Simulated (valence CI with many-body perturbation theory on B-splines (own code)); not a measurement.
**Which ion has this spectrum?**

A relativistic CI+MBPT calculation for an atom or ion with 40 electrons gives these levels (cm⁻¹):

```tsv
J	Parity	E	g
0	even	0	
1	even	791403	1.49
4	even	854791	1.05
2	even	874103	1.17
3	even	888152	1.09
2	even	1623473	1.35
0	even	1627618	
4	even	1645527	1.13
3	even	1653134	1.20
5	even	1672662	1.08
6	even	1690565	1.06
1	even	1699880	1.02
3	even	1709982	1.03
4	even	1719147	1.03
```

The energies are calculated, and their last digits are not significant.

Task: Which is it?
A. Rf64+
B. Lr63+
C. Sg66+
D. Db65+

Result: B. Lr63+, ground level (4d3/2^4) J=0.

The calculation behind this took 45 s of wall time on one thread of Intel Xeon at 2.3 GHz. The host was shared, so the time is rough.
